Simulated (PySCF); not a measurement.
Computed with delta-SCF UKS SCAN, pcX-2 on the ionised atom, pcseg-1 elsewhere, spin-free X2C in PySCF 2.14.0. Geometries: PBE0-D3(BJ)/def2-SVP; isolated species, one conformer each. Values against the vacuum level.

(1) Order these sites by rising C 1s binding energy.
A. Carbon in `C=N[SiH3]`
B. C4 in `[CH3:1][C@@H:2]([S-:3])[C:4]#[N:5]`
C. C3 in `[CH3:1][O:2][CH:3]([O:4][CH3:5])[O:6][CH3:7]`
D. C3 in `[CH2:1]=[N:2]/[CH:3]=[CH:4]\[S-:5]`
E. Carbon in `[C-]#[N+][ZnH]`

(2) Order these sites by rising N 1s binding energy.
A. Nitrogen in `C=N[SiH3]`
B. Nitrogen in `C[C@@H]([S-])C#N`
C. Nitrogen in `[C-]#[N+][ZnH]`

## Answers

(1) D (285.37 eV), B (287.26 eV), E (291.95 eV), A (292.29 eV), C (294.78 eV).

From the lowest up, the atoms are bonded to: N, C (double bond) and H in a species of charge -1 (285.37); N (triple bond) and C in a species of charge -1 (287.26); N (triple bond) (291.95); N (double bond) and 2 H (292.29); 3 O and H (294.78).

(2) B (399.92 eV), A (404.66 eV), C (405.29 eV).

The highest is bonded to C (triple bond) and Zn, the lowest to C (triple bond) in a species of charge -1; the range is 5.37 eV.

2 of these hole states are spin-contaminated (⟨S²⟩ up to 0.86, against 0.75; counted from 0.85) and less certain. The basis sets have no added diffuse functions, a weakness for anions.

Run times: 5 timed runs behind this (inputs of 4 to 17 atoms) took 3 to 43 s of wall time each (median 24 s), on one thread of Arm Neoverse V1 or Intel Xeon 6975P-C (where recorded). Some hosts were shared with other jobs.
